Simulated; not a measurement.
Lv I, configuration [Rn] 5f14 6d10 7s2 7p4 (a chosen configuration; the ground configuration is not known). Method: Dirac Kohn-Sham, LDA (Slater exchange, Perdew-Wang correlation), spin-unpolarised, spherical densities, finite nucleus; open shells fill j = l - 1/2 first; Fermi nuclear charge, rms radius 6.12 fm (estimated from 0.836 A^(1/3) + 0.57 fm); computed with a radial shooting solver on a logarithmic mesh with Libxc functionals.

X-ray form factor f0, the Fourier transform of the density (f0(0) = 116):

sin(theta)/lambda (1/angstrom),f0 (electrons)
0.05,114.332
0.1,110.141
0.15,104.818
0.2,99.236
0.25,93.790
0.3,88.651
0.4,79.489
0.5,71.732
0.6,65.133
0.8,54.584
1,46.699
1.25,39.519
1.5,34.268
2,26.490

Run time: the calculation behind this took 0.21 s of wall time on one thread (processor not recorded).
